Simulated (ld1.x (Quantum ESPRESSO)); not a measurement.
## Cutoff test, At, TM

- Element: At
- Generator: ld1.x (Quantum ESPRESSO) 7.5
- Type: norm-conserving Troullier–Martins (Kleinman–Bylander form)
- Functional: PBE
- Relativity: scalar-relativistic
- Frozen core: [Xe] 4f14 5d10
- Valence charge: 7
- Reference configuration: 6s2 6p5
- Partial waves: 6p (bound): rc 2.05 bohr; 6d channel at 1.85 Ry: rc 1.95 bohr; 6s (bound): rc 1.40 bohr
- Local potential: the s channel
- Core correction: a·sin(br)/r model core, default radius (core density twice the valence density)

The pseudo-atom Hamiltonian at the reference potential is diagonalised in spherical Bessel functions j_l(qr) that vanish at 20 bohr, with q² up to the cutoff. All-electron valence levels (Ry): 6p -0.4900, 6s -1.4240.

Question: How do the lowest levels (Ry) of each channel move with the cutoff, and are there ghosts?

Answer:

| cutoff (Ry) | p #1 | d #1 | s #1 | f #1 | f #2 | Σ f·Δε (mRy) |
| --- | --- | --- | --- | --- | --- | --- |
| 8 | -0.4638 | -0.0437 | -1.2027 | 0.1138 | 0.2366 | 573.7 |
| 21 | -0.4888 | -1.0800 | -1.2832 | 0.1138 | 0.2365 | 287.5 |
| 45 | -0.4899 | -15.8172 | -1.4150 | 0.1138 | 0.2365 | 18.1 |
| 70 | -0.4900 | -16.9182 | -1.4197 | 0.1138 | 0.2365 | 8.4 |
| 120 | -0.4900 | -17.4179 | -1.4226 | 0.1138 | 0.2365 | 2.7 |
| 230 | -0.4900 | -17.4318 | -1.4238 | 0.1138 | 0.2365 | 0.3 |
| 400 | -0.4900 | -17.4349 | -1.4239 | 0.1138 | 0.2365 | 0.0 |

Result: ghost state, extra bound levels that the all-electron valence spectrum of the same l lacks: d at -237.2 eV (a true bound ghost makes a file unfit for plane-wave use); 10 mRy is reached at 70 Ry and 1 mRy at 180 Ry.

Cost: the run behind this took 1.3 s of wall time on one thread (processor not recorded).
